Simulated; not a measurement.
Calculated with an electronic-structure code (gas phase, PBE0-D4/def2-TZVP geometries, no zero-point term in ΔE). CBS: MP2 limit from def2 TZ/QZ plus the TZ coupled-cluster correction, frozen cores. This one scheme is used for every species. DFT in def2-TZVPP. B3LYP here is the variant with VWN-RPA as its local correlation; programs differ in this. HSE06 is defined as in plane-wave codes. Each species was taken in one conformer, which may not be the lowest.

Reaction (ligand exchange at the Si–N bond): `CC[SiH2]N` + H₂S → `CC[SiH2]S` + NH₃

```json
{"level": "B3LYP-D4", "ΔE (kJ/mol)": "-13.6", "difference from CCSD(T)/CBS": "2.2"}
{"level": "r2SCANh-D4", "ΔE (kJ/mol)": "-17.5", "difference from CCSD(T)/CBS": "-1.7"}
{"level": "HSE06-D4", "ΔE (kJ/mol)": "-21.1", "difference from CCSD(T)/CBS": "-5.3"}
{"level": "ωB97M-V", "ΔE (kJ/mol)": "-13.3", "difference from CCSD(T)/CBS": "2.5"}
{"level": "PBE-QIDH", "ΔE (kJ/mol)": "-17.5", "difference from CCSD(T)/CBS": "-1.7"}
{"level": "PBE", "ΔE (kJ/mol)": "-21.7", "difference from CCSD(T)/CBS": "-5.9"}
{"level": "BLYP", "ΔE (kJ/mol)": "-12.8", "difference from CCSD(T)/CBS": "3.0"}
{"level": "B3LYP", "ΔE (kJ/mol)": "-11.3", "difference from CCSD(T)/CBS": "4.5"}
{"level": "r2SCAN0", "ΔE (kJ/mol)": "-16.5", "difference from CCSD(T)/CBS": "-0.7"}
{"level": "BHLYP", "ΔE (kJ/mol)": "-8.1", "difference from CCSD(T)/CBS": "7.7"}
{"level": "CCSD(T)/CBS", "ΔE (kJ/mol)": "-15.8", "difference from CCSD(T)/CBS": "0"}
```

(1) What do rigid-rotor, harmonic-oscillator terms from PBE0-D4/def2-TZVP frequencies (298.15 K, 1 bar) make of the CCSD(T)/CBS value? (Best estimate.)

Largest T1 diagnostic among the species: 0.010.

Answers

(1) The calculation gave: ΔZPE = +8.0 kJ/mol, ΔH = -7.7 kJ/mol, ΔS = -5 J/(mol·K), ΔG = -6.2 kJ/mol.

From BLYP to BHLYP (50 % exact exchange), in def2-TZVPP and without D4, ΔE moves by +4.7 kJ/mol. Leaving LDA and LC-ωPBE aside and taking each functional with its dispersion term where it has one, the values, not all of them listed here, spread over 15.0 kJ/mol, from revPBE-D4 to CAM-B3LYP-D4. LDA lies +6.3 kJ/mol from PBE without D4.

CCSD(T)/CBS has its own doubt, a few kJ/mol and more with outer-core shells, so smaller differences from it don't rank the levels.

Wall times of runs on species here (3 to 13 atoms): revPBE-D4/def2-TZVPP single point (4 runs), 0.15 to 2.2 s each; LC-wPBE/def2-TZVPP single point (2 runs), 0.75 to 2.8 s each; CAM-B3LYP-D4/def2-TZVPP single point (4 runs), 0.25 to 3.6 s each; B97M-V/def2-TZVPP single point (4 runs), 0.55 to 8.5 s each; PBE0-D4/def2-TZVP relaxation (4 runs), 0.6 to 26 s each; PBE0-D4/def2-TZVP vibrational analysis (4 runs), 2.9 s to 2.6 min each. They ran on 2 to 4 threads of various AMD EPYC, Arm Neoverse and Intel Xeon processors (where recorded). Some hosts were shared, and the program was a development build.
